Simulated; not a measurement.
Reactions of CH₆FNSi, SMILES `CN[SiH2]F`.

Computed with an electronic-structure code on PBE0-D4/def2-TZVP structures; ΔE is electronic, products minus reactants. CBS: MP2 limit from def2 TZ/QZ plus the TZ coupled-cluster correction, frozen cores. This one scheme is used for every species. Functionals use def2-TZVPP. For Ge outer-core shells are correlated without core-valence functions, which leaves a few kJ/mol of doubt a bond. Scalar relativity is left out up to krypton. One conformer a species, not always the lowest.

| reaction | HF/CBS(def2) (kJ/mol) | ωB97M-V (kJ/mol) | B2PLYP (kJ/mol) | r2SCAN-D4 (kJ/mol) |
| --- | --- | --- | --- | --- |
| `CN[SiH2]F` + `[SiH3]C#[C][GeH3]` → `F[SiH2]C#[C][GeH3]` + `CN[SiH3]` | 24 | 27 | 26 | 27 |
| `CN[SiH2]F` + `CN([SiH3])[SiH2]O` → `CN([SiH3])[SiH2]F` + `CN[SiH2]O` | 1 | 2 | 1 | 2 |
| `CN[SiH2]F` + `C=C[SiH2]O` → `C=C[SiH2]O[SiH2]F` + CH₃NH₂ | -73 | -55 | -58 | -56 |
| `CN[SiH2]F` + `N#C[SiH2]Cl` → `N#C[SiH](Cl)[SiH2]F` + CH₃NH₂ | 101 | 91 | 90 | 81 |
| `CN[SiH2]F` + `N[SiH](O)F` → `O[SiH](F)N[SiH2]F` + CH₃NH₂ | -2 | 1 | 2 | 1 |
| `CN[SiH2]F` + `NC[SiH](N)F` → `N[SiH](F)[SiH2]F` + `CNCN` | 141 | 140 | 135 | 130 |
| `CN[SiH2]F` + `O[SiH2]O[SiH2]F` → `CN[SiH2]O` + `F[SiH2]O[SiH2]F` | 7 | 8 | 8 | 8 |
| `CN[SiH2]F` + `N[SiH](F)F` → `F[SiH2]N[SiH](F)F` + CH₃NH₂ | -3 | 0 | 1 | 0 |
| `CN[SiH2]F` + `FCS` → `F[SiH2]C(F)S` + CH₃NH₂ | 104 | 88 | 92 | 86 |
| `CN[SiH2]F` + `BN` → `BN[SiH2]NC` + H–F | 118 | 104 | 109 | 106 |

Task: Give the CCSD(T)/CBS values in the same order. (Estimate.)

Result: Computed: 27, 2, -58, 88, -1, 136, 8, -2, 89, 97 kJ/mol.

Largest T1 diagnostic: 0.013, for `[SiH3]C#[C][GeH3]`.

Wall times of runs on species here (2 to 14 atoms): PBE0-D4/def2-TZVPP single point (26 runs), 0.15 to 10 s each on 2 to 4 threads, plus one NVIDIA H100 GPU for 3 of the runs; PBE0-D4/def2-TZVP vibrational analysis (20 runs), 1.2 s to 9 min each on 2 to 4 threads, plus one NVIDIA H100 GPU for one of the runs. They ran on various AMD EPYC, Arm Neoverse and Intel Xeon processors (where recorded). Some hosts and some GPUs were shared with other jobs. The program was a development build.
